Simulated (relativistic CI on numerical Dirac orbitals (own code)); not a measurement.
Radial Dirac CI calculation of Np16+.

Command:

```sh
python run_levels.py task.json out
```

Input:

```
atom Np  Z=93  charge=16  electrons=77
nucleus A=237  rms_radius_fm=5.7436
hamiltonian dirac-coulomb  breit=on  qed=on  c_scale=1
orbitals kli  potential=per-configuration
slater_scale 1
correlation none
mixing on
grid step=0.0125 r_max=11.8
scf mixing=0.4 start=green max_iterations=150 tolerance=1e-10 node_fill=0.05
configurations
  [Xe] 4f14 5d9
end
```

Output:

```
SCF 1: [Xe] 4f14 5d9
 iter      energy (Ha)   residual   last orbital (Ha)
    1    -28471.430928   6.81e+00    -28.75383
    2    -28720.568970   2.95e+00    -19.80997
    3    -28772.311039   3.79e-01    -14.36461
    4    -28773.528234   2.99e-01    -14.60141
    5    -28773.949423   1.54e-02    -14.09043
    6    -28773.948519   6.78e-03    -14.07763
    7    -28773.949999   1.80e-04    -14.07765
    8    -28773.950006   7.35e-05    -14.07683
    9    -28773.950011   3.51e-05    -14.07688
   10    -28773.950015   1.27e-06    -14.07693
   11    -28773.950015   3.20e-07    -14.07693
   12    -28773.950015   5.07e-10    -14.07692
   13    -28773.950015   5.31e-11    -14.07692
orbital energies (Ha): 4d5/2 -38.3474  4f5/2 -25.9093  4f7/2 -25.4723  5s -22.6167  5p1/2 -20.2592  5p3/2 -18.0013  5d3/2 -14.4427  5d5/2 -14.0769
configuration averages (Ha): Dirac-Coulomb, Breit, QED
  5d9                         -28773.950015   39.055505   27.569798
levels: no., configuration, term, J, E (cm-1), weight
   1 5d9                    2D   5/2              0.0  1.00
   2 5d9                    2D   3/2          77773.9  1.00
lowest total energy -28707.466457 Ha
end: converged
```

Against the reference input this run has: SCF tolerance 1e-10. The reference run ends at -28707.466457 Ha with Breit and QED terms. The change (SCF tolerance 1e-10) leaves the energy and the levels as they were.
